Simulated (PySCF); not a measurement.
Successive ionisation energies of one element at GMP2 (screened spin-orbit), starting from the ion with 34 electrons. Calculated with PySCF 2.14, two-component X2C-1e (Gaussian nucleus, no Breit or QED terms), each ion in its own even-tempered basis; GMP2 freezes the deep shells of the larger ions and drops the highest virtual spinors; eV.

3290.9, 3363.3, 3674.2, 3750.9, 3938.7, 4013.8, 6568.8, 6722.8, 6885.8, 7059.0, 7224.6, 7386.6

Task: Which element is it?

Result: Radium (Ra, Z = 88); the list starts at Ra⁵⁴⁺. The hydrogenic estimate 13.606 eV × (q + 1)²/n² with q = 54 and n = 4 gives 2572.3 eV for the first entry, a lower bound because the other electrons screen the nucleus only in part.
